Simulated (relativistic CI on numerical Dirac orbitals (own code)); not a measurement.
Es⁴⁴⁺: sensitivity of the levels to the model

Base calculation: Dirac-Coulomb-Breit CI, separate exchange-only KLI orbitals for each configuration, model QED, unscaled Slater integrals.

Configurations in the expansion (outside the closed core [Ar] 3d10): 4s2.4p6.4d10.4f9, 4s2.4p6.4d9.4f10, 4s2.4p6.4d10.4f8.5s, 4s2.4p6.4d8.4f11, 4s2.4p5.4d10.4f10, 4s2.4p6.4d10.4f7.5s2, 4s2.4p6.4d10.4f8.5p, 4s2.4p6.4d10.4f8.5d, 4s.4p6.4d10.4f10, 4p6.4d10.4f11, 4s.4p5.4d10.4f11, 4p6.4d10.4f9.5s2. Levels of other configurations are missing.

Variants: (1) P86 correlation estimate; (2) QED terms removed; (3) Breit term removed. Shifts of the energy above 4s2.4p6.4d10.4f9 4I°_15/2, in cm⁻¹, for the lowest level and the first level of each name with at least 55 % of one term (blank where a level changes its place among those of its configuration and J or its character, or is not in the variant):

```tsv
Level	Base	Δ(1)	Δ(2)	Δ(3)
4s2.4p6.4d10.4f9 4I°_15/2	0	0	0	0
4s2.4p6.4d10.4f9 6H°_13/2	134700	0	-533	+3346
4s2.4p6.4d10.4f9 4M°_21/2	187511	-1	-507	+12361
4s2.4p6.4d10.4f9 4M°_19/2	335186	-1	-1034	+14989
4s2.4p6.4d10.4f9 4P°_1/2	342609	+1	-1019	+3691
```

At this charge energies of transitions that change n are usually good to better than 1 %, and those within a shell (Δn = 0) to a few per cent.

Ionisation energy from the two ground configurations alone: base 2203.59 eV; P86 correlation estimate 2205.9 eV. The NIST ASD value (theoretical) is 2130 eV. The gap of more than 2 % comes from missing correlation, or from a tabulated value that is itself an estimate.

LS names give the leading component of a level, which can be under half, so a name can repeat, a term be missing and a line seem to break the LS rules.

Cost: 4 timed runs behind this needed 14 to 15 s of wall time each, on one thread (processor not recorded).
